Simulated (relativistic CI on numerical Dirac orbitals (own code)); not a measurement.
## Rn54+: sensitivity of the levels to the model

Base calculation: Dirac-Coulomb-Breit CI, orbitals from a KLI potential per configuration, QED by a radiative potential, unscaled Slater integrals.

CI space (outside the closed core [Ar] 3d10): 4s2 4p2, 4s 4p3, 4s2 4p 4d, 4p4, 4s2 4d2, 4s2 4p 4f, 4s 4p2 4d, 4s2 4f2, 4s 4p2 4f, 4p2 4d2, 4s2 4d 4f, 4p3 4d, 4s 4p 4d2, 4p2 4f2, 4p3 4f, 4s 4p 4d 4f, 4s 4p 4f2, 4p2 4d 4f, 4s2 4d 5s, 4s2 4p 5s, 4s2 4f 5s, 4p3 5s, 4s2 4p 5p, 4s 4p 4d 5s, 4s2 4p 5d, 4s 4p2 5s, 4s 4p 4f 5s, 4p2 4d 5s, 4s2 4p 5f, 4s 4p2 5p, 4s2 4p 5g, 4p2 4f 5s, 4s 4p2 5d, 4s2 5s2, 4s 4p2 5f, 4s2 4p 6s. Levels of other configurations are missing.

The lowest level and the first level of each name with at least 55 % of one term (blank where a level has no safe partner in the second run):

| Level | Base (eV) | Shift (eV) |
| --- | --- | --- |
| 4s2 4p2 3P_0 | 0.000 | 0.000 |
| 4s2 4p2 3P_1 | 210.088 | +0.118 |
| 4s2 4p2 1D_2 | 215.497 | +0.499 |
| 4s2 4p 4d 3F°_2 | 406.480 | -0.136 |
| 4s2 4p2 3P_2 | 429.709 | +1.357 |
| 4s2 4p2 1S_0 | 441.364 | +2.003 |
| 4s 4p3 3D°_3 | 555.501 | +1.467 |
| 4s 4p3 3P°_0 | 562.615 | +3.265 |
| 4s 4p3 1D°_2 | 574.684 | +5.337 |
| 4s2 4p 4d 3P°_0 | 639.960 | -2.451 |
| 4s2 4p 4d 3F°_4 | 668.897 | +0.143 |
| 4s2 4p 4f 3G_3 | 676.106 | +1.721 |
| 4s2 4p 4d 3D°_3 | 691.996 | -0.389 |
| 4s2 4p 4d 1P°_1 | 695.731 | +0.316 |

At this charge energies of transitions that change n are usually good to better than 1 %, and those within a shell (Δn = 0) to a few per cent.

One thing was changed in a second run, which moved the levels as shown. Which?
A. P86 correlation estimate
B. configuration mixing switched off
C. QED terms removed
D. Breit term removed

B. Configuration mixing switched off. Without mixing, levels that were pushed by configurations of the same parity and J return to their single-configuration places.

LS names give the leading component of a level, which can be under half, so a name can repeat, a term be missing and a line seem to break the LS rules.

Run times: of two timed runs behind this, the shorter took 2.6 s of wall time and the longer 2.7 s, on one thread (processor not recorded).
